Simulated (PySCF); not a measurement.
Isomers C₇H₈O₂Si:

A. SMILES O=COC1=C[C@@]2([SiH3])C=C[C@@H]12
B. SMILES CC#C[Si@@H](O)c1ccoc1
C. SMILES C=C=C(C#C[SiH2]C)C(=O)O
D. SMILES C=CC(=O)C1=CC(=O)[SiH2]C1
E. `C(C#CC#C[SiH2]OCC)=O`

Spectrum 1. ¹³C{¹H} NMR (computed): δ 154.2 (CH), 147.5 (CH), 120.4 (CH), 119.9 (C), 111.0 (C), 88.1 (C), 5.8 (CH3).

Spectrum 2. ¹³C{¹H} NMR (computed): δ 239.7 (C), 169.5 (C), 105.9 (C), 103.5 (C), 91.2 (C), 85.8 (CH2), -5.1 (CH3).

Spectrum 3. ¹³C{¹H} NMR (computed): δ 241.2 (C), 198.2 (C), 180.3 (C), 146.8 (CH), 142.8 (CH2), 139.9 (CH), 12.8 (CH2).

Spectrum 4. ¹³C{¹H} NMR (computed): δ 162.2 (CH), 161.2 (C), 159.4 (CH), 148.6 (CH), 134.4 (CH), 57.5 (CH), 43.1 (C).

Spectrum 5. ¹³C{¹H} NMR (computed): δ 180.9 (CH), 105.7 (C), 96.4 (C), 88.9 (C), 77.2 (C), 62.9 (CH2), 20.4 (CH3).

PySCF 2.14 calculation with geometry: GFN2-xTB and NMR shieldings at PBE0/pcSseg-1/GIAO; gas phase, non-relativistic Hamiltonian, fast rotation and ring inversion assumed for equivalent nuclei, single conformer.

Scale: TMS for ¹³C (186.93 ppm) (reference shieldings calculated alike). Acid and N–H amide carbonyl carbons lie up to 10 ppm further downfield in solution (hydrogen bonding). Shifts are as computed. Against solution values, carbons near 30 ppm lie about +3 ppm off and those near 130 ppm about +5 ppm. Of 1309 compounds with measured shifts, 239 miss one by over three times the rms of a fit or turn the order of signals round; such compounds aren't used in these exercises.

Question: Which spectrum belongs to which compound?

Answer: 1–B, 2–C, 3–D, 4–A, 5–E.

- Spectrum 1 (B): 7 ¹³C signals; δC 88.1 is an alkyne carbon; δC 5.8 is a propargylic methyl carbon.
- Spectrum 2 (C): 7 ¹³C signals; δC 239.7 is a central carbon of an allene; δC 169.5 is a carboxylic acid carbon.
- Spectrum 3 (D): 7 ¹³C signals; δC 198.2 is a ketone carbonyl carbon; δC 180.3 is a β carbon of a C=C–C=O unit.
- Spectrum 4 (A): 7 ¹³C signals; δC 162.2 is an ester carbonyl carbon; δC 161.2 is an alkene carbon bearing oxygen.
- Spectrum 5 (E): 7 ¹³C signals; δC 180.9 is an aldehyde carbonyl carbon; δC 96.4 is an alkyne carbon.

Time and hardware: 5 timed runs behind this (PBE0/pcSseg-1 NMR shielding; inputs of 18 atoms) took 48 s to 1.7 min of wall time each (median 85 s), on one thread of various Arm Neoverse and Intel Xeon processors. The hosts were shared, so the times are rough.
